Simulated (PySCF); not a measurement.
**Simulated characterisation data**

Non-relativistic Hamiltonian, rapidly exchanging positions averaged, one computed conformer, in vacuum. σ from GIAO-PBE0/pcSseg-1; spin–spin couplings from B3LYP/pcJ-1 (spin–dipole term left out of most H,H and C,H couplings); GFN2-xTB geometry; PySCF 2.14.

Chemical shifts δ = σref − σ; TMS for ¹H (31.72 ppm) and ¹³C (186.93 ppm), all at this level. Multiplet labels drop J under 1 Hz and among equivalent protons, and merge close values. Unscaled 3J(H,H) run several per cent high. Where no couplings were computed, multiplicities follow the n + 1 count of equivalent neighbours, and m marks all less simple cases (inequivalent or close neighbours, rings, F or P nearby). One-bond C–F couplings are unscaled and too large by tens of Hz. Shifts are as computed. Against solution values, carbons near 30 ppm lie about +3 ppm off and those near 130 ppm about +5 ppm. Of 1211 compounds with measured shifts, 218 miss one by over three times the rms of a fit or turn the order of signals round; such compounds aren't used in these exercises.

Compound 1 (C$_{4}$H$_{5}$F). ¹H NMR (600 MHz, computed): δ 6.37 (td, J = 4.0, 1.6 Hz, 1H), 6.07 (tdd, J = 3.2, 1.7, 1.3 Hz, 1H), 4.97 (m, 1H), 1.59 (m, 1H), 1.36 (m, 1H). ¹³C{¹H} NMR (computed): δ 139.2 (C), 117.4 (CH2), 70.5 (CH, d, J = 290.9 Hz), 14.6 (CH2, d, J = 13.0 Hz). Structure: 2-fluoro-1-methylenecyclopropane (SMILES C=C1C[C@@H]1F).

Compound 2 (C$_{4}$H$_{5}$F). ¹H NMR (600 MHz, computed): δ 5.21 (dd, J = 6.1, 2.4 Hz, 1H), 2.59 (dqd, J = 5.3, 4.8, 2.4 Hz, 1H), 1.33 (dd, J = 6.0, 4.8 Hz, 3H). ¹³C{¹H} NMR (computed): δ 167.5 (d, J = 523.8 Hz), 83.5 (d, J = 35.4 Hz), 32.2 (d, J = 15.4 Hz), 25.6 (d, J = 2.9 Hz). Structure: `C[C@@H]1C=C1F`.

Compound 3 (C$_{5}$H$_{8}$O$_{3}$Si). ¹H NMR (600 MHz, computed): δ 9.51 (s, 1H), 4.01 (m, 3H), 3.93 (m, 1H), 3.55 (s, 3H). ¹³C{¹H} NMR (computed): δ 193.4, 191.4, 70.4, 59.4, 45.7. Structure: `InChI=1S/C5H8O3Si/c1-8-5(9)4(2-6)3-7/h2,5H,1,9H3/t5-/m0/s1`.

Wall time of the runs: PBE0/pcSseg-1 NMR shielding (3 runs, 10 to 17 atoms), 16 to 51 s each; B3LYP/pcJ-1 indirect spin-spin coupling (2 runs, 10 atoms), 26 s each. They ran on one thread of Arm Neoverse N1 or Intel Xeon Platinum 8259CL. Each time covers all that its run computed. The hosts were shared with other jobs, which can slow a run.
